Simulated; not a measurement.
`CB([SiH3])BCl` + `C[CH2][Al]([CH3])[OH]` → `CBB(C)[SiH3]` + `C[CH2][Al]([OH])[Cl]`  (redistribution)

Calculated with an electronic-structure code (gas phase, PBE0-D4/def2-TZVP geometries, no zero-point term in ΔE). CCSD(T)/CBS adds triple-zeta CCSD(T) − MP2 to the extrapolated MP2 energy (def2 sets, frozen cores). Functionals use def2-TZVPP. One conformer a species, not always the lowest.

```
                species  r2SCAN-D4 energy (Eh)
        `CB([SiH3])BCl`             -841.64469
`C[CH2][Al]([CH3])[OH]`             -437.41043
         `CBB(C)[SiH3]`             -421.32354
 `C[CH2][Al]([OH])[Cl]`             -857.76536
```

(1) Work out ΔE.

Largest T1 diagnostic among the species: 0.013.

Answers

(1) ΔE = (-421.32354) + (-857.76536) − (-841.64469) − (-437.41043) = -0.03378 Eh = -88.7 kJ/mol. CCSD(T)/CBS gives -84.4 kJ/mol.

In def2-TZVPP, CCSD(T) changes the Hartree–Fock value by +12.4 kJ/mol (the triples alone add +2.5 kJ/mol) and MP2 changes it by +11.5 kJ/mol. From PBE to PBE0 (25 % exact exchange), in def2-TZVPP and without D4, ΔE moves by −4.1 kJ/mol.

Wall-clock times of runs on species here (11 to 15 atoms): PBE0-D4/def2-TZVPP single point (4 runs), 2.9 to 3.9 s each; CCSD(T)/def2-TZVPP single point (4 runs), 2.1 to 17 min each. They ran on 4 threads of Arm Neoverse V1 or Arm Neoverse V2 (where recorded). Some hosts were shared, and the program was a development build.
